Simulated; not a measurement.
Species: the uranium ion U35+. Configuration: [Kr] 4d10 4f11. Method: scalar-relativistic Kohn-Sham, PBEsol, spin-polarised, spherical densities, finite nucleus; open shells are filled with parallel spins first (spin-orbit coupling, left out, can overturn this in heavy ions); Fermi nuclear charge, rms radius 5.8571 fm; computed with a radial shooting solver on a logarithmic mesh with Libxc functionals.

Normalised radial functions P(r) = r R(r), r in bohr:

r,4f down
0.001831,0.0000
0.002327,0.0000
0.002982,0.0000
0.003791,0.0000
0.004819,0.0000
0.006127,0.0001
0.007788,0.0002
0.009981,0.0004
0.01269,0.0010
0.01613,0.0023
0.0205,0.0053
0.02628,0.0123
0.0334,0.0270
0.04246,0.0575
0.05398,0.1173
0.06862,0.2268
0.08794,0.4194
0.1118,0.7030
0.1421,1.0742
0.1807,1.4715
0.2315,1.7798
0.2943,1.8363
0.3741,1.5883
0.4756,1.1123
0.6046,0.5978
0.7748,0.2201
0.985,0.0532

4f down: eigenvalue -1455.2 eV, 0 radial nodes, <r> = 0.328 bohr, 90 % of the charge inside 0.497 bohr.

The calculation behind this took 0.22 s of wall time on one thread (processor not recorded).
